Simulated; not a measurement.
Reactions of C3H9BSi (`C=CB(C)[SiH3]`).

Gas-phase electronic energies from the program, PBE0-D4/def2-TZVP geometries. CBS: MP2 limit from def2 TZ/QZ plus the TZ coupled-cluster correction, frozen cores. This one scheme is used for every species. DFT in def2-TZVPP. For Br outer-core shells are correlated without core-valence functions, which leaves a few kJ/mol of doubt a bond. Scalar relativity is left out up to krypton. Each species was taken in one conformer, which may not be the lowest. Close contacts that the SMILES don't draw, and that count in the energies: Cl···B 2.39 Å in `CBC(F)Cl`.

```json
{"reaction": "`C=CB(C)[SiH3]` + H₂S → `CB([SiH3])S` + `C=C`", "MP2/CBS(def2) (eV)": "-0.86", "B2PLYP (eV)": "-0.84", "PBE-D4 (eV)": "-0.86", "CCSD(T)/CBS(def2) (eV)": "-0.83"}
{"reaction": "`C=CB(C)[SiH3]` + `[CH3][AlH][CH]=N` → `C=CB(C)C=N` + `[CH3][AlH][SiH3]`", "MP2/CBS(def2) (eV)": "-0.38", "B2PLYP (eV)": "-0.41", "PBE-D4 (eV)": "-0.46", "CCSD(T)/CBS(def2) (eV)": "-0.41"}
{"reaction": "`C=CB(C)[SiH3]` + `CCS` → `C=CC(C)S` + `CB[SiH3]`", "MP2/CBS(def2) (eV)": "0.47", "B2PLYP (eV)": "0.53", "PBE-D4 (eV)": "0.53", "CCSD(T)/CBS(def2) (eV)": "0.49"}
{"reaction": "`C=CB(C)[SiH3]` + HBr → `C=CBr` + `CB[SiH3]`", "MP2/CBS(def2) (eV)": "0.78", "B2PLYP (eV)": "0.73", "PBE-D4 (eV)": "0.75", "CCSD(T)/CBS(def2) (eV)": "0.78"}
{"reaction": "`C=CB(C)[SiH3]` + `CCCCO` → `CB(O)[SiH3]` + `C=CCCCC`", "MP2/CBS(def2) (eV)": "-1.88", "B2PLYP (eV)": "-1.80", "PBE-D4 (eV)": "-1.77", "CCSD(T)/CBS(def2) (eV)": "-1.81"}
{"reaction": "`C=CB(C)[SiH3]` + `CSBCl` → `CSB[SiH3]` + `C=CB(C)Cl`", "MP2/CBS(def2) (eV)": "-0.37", "B2PLYP (eV)": "-0.36", "PBE-D4 (eV)": "-0.34", "CCSD(T)/CBS(def2) (eV)": "-0.37"}
{"reaction": "`C=CB(C)[SiH3]` + `CCNN` → `C=CB(N)[SiH3]` + `CCNC`", "MP2/CBS(def2) (eV)": "-2.36", "B2PLYP (eV)": "-2.32", "PBE-D4 (eV)": "-2.21", "CCSD(T)/CBS(def2) (eV)": "-2.30"}
{"reaction": "`C=CB(C)[SiH3]` + `CBC(F)Cl` → `CBB(C)[SiH3]` + `C=CC(F)Cl`", "MP2/CBS(def2) (eV)": "0.62", "B2PLYP (eV)": "0.58", "PBE-D4 (eV)": "0.52", "CCSD(T)/CBS(def2) (eV)": "0.57"}
{"reaction": "`C=CB(C)[SiH3]` + `O=CCBCl` → `CB([SiH3])BCl` + `C=CCC=O`", "MP2/CBS(def2) (eV)": "0.76", "B2PLYP (eV)": "0.72", "PBE-D4 (eV)": "0.66", "CCSD(T)/CBS(def2) (eV)": "0.70"}
{"reaction": "`C=CB(C)[SiH3]` + `C[SiH](S)O[SiH3]` → `CB([SiH3])S` + `C=C[SiH](C)O[SiH3]`", "MP2/CBS(def2) (eV)": "-0.15", "B2PLYP (eV)": "-0.17", "PBE-D4 (eV)": "-0.17", "CCSD(T)/CBS(def2) (eV)": "-0.17"}
```

Largest T1 diagnostic: 0.015, for `CSB[SiH3]`.

Wall times of runs on species here (2 to 18 atoms): PBE-D4/def2-TZVPP single point (29 runs), 0.2 to 12 s each on 2 to 4 threads, plus one NVIDIA H100 GPU for 2 of the runs; PBE0-D4/def2-TZVPP single point (29 runs), 0.25 to 11 s each on 2 to 4 threads, plus one NVIDIA H100 GPU for 2 of the runs; CCSD(T)/def2-TZVPP single point (29 runs), 0.3 s to 17 min each on 2 to 4 threads, plus one NVIDIA H100 GPU for 2 of the runs; PBE0-D4/def2-TZVP vibrational analysis (20 runs), 2.9 s to 7.6 min each on 2 to 4 threads, plus one NVIDIA H100 GPU for one of the runs. They ran on various AMD EPYC, Arm Neoverse and Intel Xeon processors (where recorded). Some hosts and some GPUs were shared with other jobs. The program was a development build.
